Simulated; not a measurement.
Consider the formal exchange of groups at a Ga–N bond: `C=[N][GaH2]` + `C[SiH](N)CS` → `C[SiH](N)[GaH2]` + `C=NCS`.

Calculated with an electronic-structure code (gas phase, PBE0-D4/def2-TZVP geometries, no zero-point term in ΔE). CCSD(T)/CBS adds triple-zeta CCSD(T) − MP2 to the extrapolated MP2 energy (def2 sets, frozen cores). Functionals use def2-TZVPP. B3LYP here is the variant with VWN-RPA as its local correlation; programs differ in this. For Ga outer-core shells are correlated without core-valence functions, which leaves a few kJ/mol of doubt a bond. Scalar relativity is left out up to krypton. Each species was taken in one conformer, which may not be the lowest.

| level | ΔE (kJ/mol) | difference from CCSD(T)/CBS |
| --- | --- | --- |
| PBE-D4 | 73.1 | -10.2 |
| r2SCAN-D4 | 85.5 | 2.2 |
| PBE0-D4 | 73.7 | -9.6 |
| B3LYP-D4 | 80.8 | -2.5 |
| ωB97X-V | 79.5 | -3.8 |
| ωB97M-V | 84.2 | 0.9 |
| B2PLYP | 83.1 | -0.2 |
| PBE | 70.1 | -13.2 |
| r2SCAN | 84.6 | 1.3 |
| PBE0 | 71.0 | -12.3 |
| B3LYP | 76.1 | -7.2 |
| HF/def2-TZVPP | 76.6 | -6.7 |
| MP2/def2-TZVPP | 90.4 | 7.1 |
| SCS-MP2/def2-TZVPP | 85.7 | 2.4 |
| CCSD/def2-TZVPP | 80.5 | -2.8 |
| CCSD(T)/def2-TZVPP | 81.9 | -1.4 |
| HF/def2-QZVPP | 77.6 | -5.7 |
| MP2/def2-QZVPP | 91.6 | 8.3 |
| SCS-MP2/def2-QZVPP | 87.0 | 3.7 |
| HF/CBS(def2) | 77.7 | -5.6 |
| MP2/CBS(def2) | 91.8 | 8.5 |
| CCSD/CBS(def2) | 81.9 | -1.4 |
| CCSD(T)/CBS | 83.3 | 0 |

Largest T1 diagnostic among the species: 0.017.

In def2-TZVPP, CCSD(T) changes the Hartree–Fock value by +5.3 kJ/mol (the triples alone add +1.4 kJ/mol) and MP2 changes it by +13.8 kJ/mol. The D4 term adds +4.7 kJ/mol with B3LYP and +2.7 kJ/mol with PBE0; it sums over pairs of atoms, weighted by their polarisabilities, and B3LYP, whose exchange is more repulsive, gets the larger term.

CCSD(T)/CBS has its own doubt, a few kJ/mol and more with outer-core shells, so smaller differences from it don't rank the levels.

Wall times of runs on species here (7 to 14 atoms): PBE-D4/def2-TZVPP single point (4 runs), 1.1 to 3.1 s each; r2SCAN-D4/def2-TZVPP single point (4 runs), 1.9 to 6.5 s each; wB97X-V/def2-TZVPP single point (4 runs), 3.2 to 11 s each; wB97M-V/def2-TZVPP single point (4 runs), 4.2 to 16 s each; PBE0-D4/def2-TZVP relaxation (4 runs), 20 to 64 s each; CCSD(T)/def2-TZVPP single point (4 runs), 18 s to 3.9 min each. They ran on 2 to 4 threads of various Arm Neoverse and Intel Xeon processors. The hosts were shared, and the program was a development build.
